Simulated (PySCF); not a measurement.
## Two-component Hartree-Fock for Pu⁸⁵⁺ (plutonium, charge +85)

Start: [He] 2s2 2p5; 2p1/2 filled at m_j = -1/2, +1/2; 2p3/2 filled at m_j = -1/2, +1/2, +3/2. Calculated with PySCF 2.14 in an uncontracted even-tempered set (16 s from 84 bohr⁻², ratio 2.4; 14 p from 110 bohr⁻², ratio 2.4; 5 d from 370 bohr⁻², ratio 2.6; 4 f from 550 bohr⁻², ratio 2.6): generalised Hartree-Fock with the X2C-1e Hamiltonian and a Gaussian nucleus; one run each with spin-orbit coupling (SO) switched off, then screened by Boettger's factors.

```
spinor shell  electrons  ε, spin-free (eV)  ε, screened SO (eV)  weight of nominal j (screened SO)  rms radius, screened SO (bohr)
       1s1/2          2          -132141.3            -132041.5                              1.000                          0.0147
       2s1/2          2           -32061.5             -32033.4                              1.000                          0.0588
       2p1/2          2           -28119.3             -31394.6                              1.000                          0.0490
       2p3/2          3           -28119.3             -26969.4                              1.000                          0.0582
```

```tsv
quantity	spin-free	screened SO
E (hartree)	-18004.20381	-18122.00145
M_J	3/2	3/2
⟨J²⟩	3.750	3.750
⟨L²⟩	2.000	2.080
⟨S²⟩	0.750	0.830
```

Each row is a mean over spinors that exchange with the open shell spreads.

Breit and QED terms are absent; they matter most for the inner s and p1/2 levels.

Densities and radii are taken from the X2C orbitals without a picture-change correction, which distorts them close to the nucleus.

Without spin-orbit coupling the j labels of p, d and f shells carry no meaning; the spin-free column gives the mean over the occupied spinors of each nl shell.
